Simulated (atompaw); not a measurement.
## uranium (U): variants of one PAW (atompaw) potential

Base potential:

| Quantity | Value |
| --- | --- |
| Element | uranium (U) |
| Generator | atompaw 4.2.0.5 |
| Type | PAW |
| Functional | LDA (PW92) |
| Relativity | scalar-relativistic |
| Frozen core | [Xe] 4f14 5d10 |
| Valence charge | 14 |
| Reference configuration | 5f3 6s2 6p6 6d1 7s0 7p0 (charge +2) |
| Partial waves | 6s (bound): rc 2.60 bohr; 7s (bound, empty): rc 2.60 bohr; 6p (bound): rc 2.60 bohr; 7p (bound, empty): rc 2.45 bohr; 6d (bound): rc 2.60 bohr; 6d channel at 1.55 Ry: rc 2.60 bohr; 5f (bound): rc 2.60 bohr; 5f channel at 0.45 Ry: rc 2.60 bohr |
| Local potential | troulliermartins scheme with l = 4 at 0 Ry, radius 2.50 bohr |
| Core correction | smooth core density matched at 1.60 bohr |
| Augmentation charge | besselshape compensation charge, radius 2.35 bohr; PAW radius 2.60 bohr; waves and projectors: custom polynom2 7 10 vanderbiltortho |

All-electron outer shells of the reference configuration (LDA (PW92), scalar-relativistic, ld1.x):

| shell | level (eV) | outermost node (bohr) | outermost maximum (bohr) |
| --- | --- | --- | --- |
| 5p | -220.34 | 0.41 | 0.71 |
| 5d | -112.17 | 0.43 | 0.80 |
| 6s | -61.29 | 0.78 | 1.35 |
| 6p | -36.49 | 0.89 | 1.61 |
| 5f | -16.58 | 0.44 | 1.07 |
| 7s | -15.16 | 1.73 | 3.17 |
| 6d | -14.41 | 1.07 | 2.29 |
| 7p | -10.16 | 2.15 | 4.07 |

Cutoffs, loose and tight: the cutoffs (Ry, on a coarse ladder) from which the occupation-weighted sum of valence levels, in a spherical-Bessel basis at the reference potential, stays within 10 and 1 mRy of its value at 400 Ry. They see the waves, projectors and local potential, not the compensation charge or the core. A dash means not determined.

A true bound ghost makes a file unfit for plane-wave use even where its test errors are small: the radial tests pick states by their node count and pass the ghost by.

| change | outcome | cutoff, loose | cutoff, tight | bound ghosts |
| --- | --- | --- | --- | --- |
| base | generated | 40 Ry | 80 Ry | p, s |
| wave 6s (bound): rc 2.60 bohr becomes 6s (bound): rc 1.80 bohr | generated | 40 Ry | 80 Ry | p |
| local potential troulliermartins scheme with l = 4 at 0 Ry, radius 2.18 bohr | generated | 40 Ry | 80 Ry | p, s |
| augmentation besselshape compensation charge, radius 2.35 bohr; PAW radius 2.60 bohr; waves and projectors: custom rrkj vanderbiltortho | failed: atompaw: The overlap operator has at least one negative eigenvalue! | – | – | – |
| augmentation sinc compensation charge, radius 2.35 bohr; PAW radius 2.60 bohr; waves and projectors: custom polynom2 7 10 vanderbiltortho | generated | 40 Ry | 80 Ry | p, s |
| core correction smooth core density matched at 2.40 bohr | generated | 40 Ry | 80 Ry | p, s |
| augmentation besselshape compensation charge, radius 2.04 bohr; PAW radius 2.60 bohr; waves and projectors: custom polynom2 7 10 vanderbiltortho | generated | 40 Ry | 80 Ry | p, s |
| augmentation besselshape compensation charge, radius 2.35 bohr; PAW radius 2.60 bohr; waves and projectors: custom rrkj gramschmidtortho | failed: atompaw: The overlap operator has at least one negative eigenvalue! | – | – | – |

Q: What comes out with this change to the base: wave 7p (bound): rc 2.45 bohr becomes 7p (bound): rc 1.82 bohr?

A: outcome: generated; cutoff, loose: 40 Ry; cutoff, tight: 80 Ry; bound ghosts: s.

Time and hardware: 9 timed runs behind this (2 unconverged or failed) lasted 13 to 19 s of wall time each (median 15 s), on one thread (processor not recorded).
